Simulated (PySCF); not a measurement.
A PySCF script (with the pyscf-properties extension) for the NMR shieldings of SMILES C[Si](C)(C)[O][GeH2][GeH2][GeH3], C3H16Ge3OSi, on a PBE0-D3(BJ)/def2-SVP geometry:

```python
import basis_set_exchange as bse
import numpy as np
from pyscf import gto, dft
from pyscf.prop import nmr

atoms = """
C    -3.341085   -0.231178    0.034196
Si   -1.482524   -0.024599    0.058044
C    -1.016345    1.742378   -0.369438
C    -0.783553   -0.495590    1.737134
O    -0.873301   -1.054707   -1.110930
Ge    0.702927   -1.780271   -1.488007
Ge    2.447128   -0.087022   -1.544331
Ge    3.126581    0.655226    0.661514
H    -3.741654   -0.008187   -0.966875
H    -3.829058    0.442926    0.755945
H    -3.621894   -1.265376    0.287242
H     0.074749    1.890200   -0.377520
H    -1.440693    2.447406    0.363690
H    -1.401627    2.015486   -1.364395
H     0.314154   -0.400597    1.766624
H    -1.189848    0.152479    2.530217
H    -1.037909   -1.537263    1.988970
H     1.018887   -2.849479   -0.417090
H     0.526188   -2.451077   -2.863379
H     3.679756   -0.700057   -2.245309
H     1.975669    1.119437   -2.380015
H     2.099796    1.641811    1.246616
H     4.496916    1.355473    0.595652
H     3.236398   -0.553486    1.610624
"""
names = dict.fromkeys(["C", "Si", "O", "Ge", "H"], "pcSseg-1")
basis = {el: gto.basis.parse(bse.get_basis(n, elements=[el], fmt="nwchem")) for el, n in names.items()}
mol = gto.M(atom=atoms, basis=basis, charge=0, verbose=0)
mf = dft.RKS(mol, xc="HYB_GGA_XC_WP04")
mf.grids.level = 2
mf.grids.alignment = dft.numint.BLKSIZE   # the property module wants whole blocks of grid points
mf.conv_tol = 1e-9
mf.kernel()

calc = nmr.RKS(mf)   # GIAO
C = mf.mo_coeff
Co = C[:, mf.mo_occ > 0]
resp = mf.gen_response(singlet=True, hermi=2)
def vind(x):   # induced exchange potential for any number of trial vectors
    d = np.einsum("pi,xij,qj->xpq", C, 2 * x.reshape(-1, C.shape[1], Co.shape[1]), Co, optimize=True)
    return np.einsum("xpq,pi,qj->xij", resp(d - d.transpose(0, 2, 1)), C, Co, optimize=True).ravel()
mo1, _ = nmr.rhf.solve_mo1(calc, with_cphf=vind)
sigma = calc.kernel(mo1)
for i, s in enumerate(sigma):   # ppm
    print("%2d %-2s %9.2f" % (i, mol.atom_pure_symbol(i), np.trace(s) / 3))
```

Problem. Give the expected output.

Solution. 
```
 0 C     170.97
 1 Si    327.67
 2 C     169.82
 3 C     170.85
 4 O     288.62
 5 Ge   1332.06
 6 Ge   1552.54
 7 Ge   1545.21
 8 H      31.28
 9 H      31.79
10 H      31.35
11 H      31.47
12 H      31.72
13 H      31.35
14 H      31.57
15 H      31.67
16 H      31.36
17 H      26.74
18 H      26.67
19 H      28.51
20 H      28.33
21 H      28.21
22 H      28.12
23 H      28.26
```

These numbers come from an equivalent density-fitted implementation of the same equations, which agrees with the script to about 0.01 ppm for H and up to a few tenths of a ppm for heavy atoms, so last digits may differ.

Problem. Turn these shieldings into chemical shifts. References, each an isolated molecule treated in the same way: 13C (σ = 172.44 ppm) and 29Si (σ = 338.69 ppm) and 1H (σ = 31.56 ppm) against TMS; H2O for 17O (σ = 317.54 ppm); 73Ge (σ = 1276.28 ppm) against GeMe4.

Solution. Averaging equivalent atoms: C 0/2/3: 1.9; Si 1: 11.0; O 4: 28.9; Ge 5: -56; Ge 7: -269; Ge 6: -276; H 17/18: 4.86; H 21/22/23: 3.37; H 19/20: 3.15; H 8/9/10/11/12/13/14/15/16: 0.06 ppm. Experimental scales use liquid or dissolved standards, which lie at an offset from isolated H2O (liquid H2O: subtract about 36 ppm).

Relativistic effects, spin–orbit coupling among them, are left out; they matter for Ge and for the light atoms bonded to it.

Size and cost of the density-fitted run: 295 basis functions, 3.2 min wall time on 1 thread of an Arm Neoverse N1, shared host; peak memory 1.9 GiB.
